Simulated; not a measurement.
Pu LIV, configuration [Ar] 3d10 4s2 4p5.5 4d5.5 (fractional occupations, a model configuration). Method: Dirac Kohn-Sham, BLYP, spin-unpolarised, spherical densities, point nucleus; open shells fill j = l - 1/2 first; computed with a radial shooting solver on a logarithmic mesh with Libxc functionals.

Spin-orbit splittings of the eigenvalues, e(l+1/2) - e(l-1/2), with zeta = 2 splitting/(2l+1) and mean radii in bohr:

2p: occ. 6; splitting (eV) 4269; zeta (eV) 2846; <r> j=l-1/2 0.04410; <r> j=l+1/2 0.05459
3p: occ. 6; splitting (eV) 1014; zeta (eV) 675.9; <r> j=l-1/2 0.1322; <r> j=l+1/2 0.1502
3d: occ. 10; splitting (eV) 204.4; zeta (eV) 81.78; <r> j=l-1/2 0.1293; <r> j=l+1/2 0.1345
4p: occ. 5.5; splitting (eV) 329.8; zeta (eV) 219.9; <r> j=l-1/2 0.2814; <r> j=l+1/2 0.3086
4d: occ. 5.5; splitting (eV) 66.48; zeta (eV) 26.59; <r> j=l-1/2 0.2956; <r> j=l+1/2 0.3029
5p: occ. 0; splitting (eV) 139.8; zeta (eV) 93.21; <r> j=l-1/2 0.4962; <r> j=l+1/2 0.5335

The calculation behind this took 0.16 s on one thread (processor not recorded).
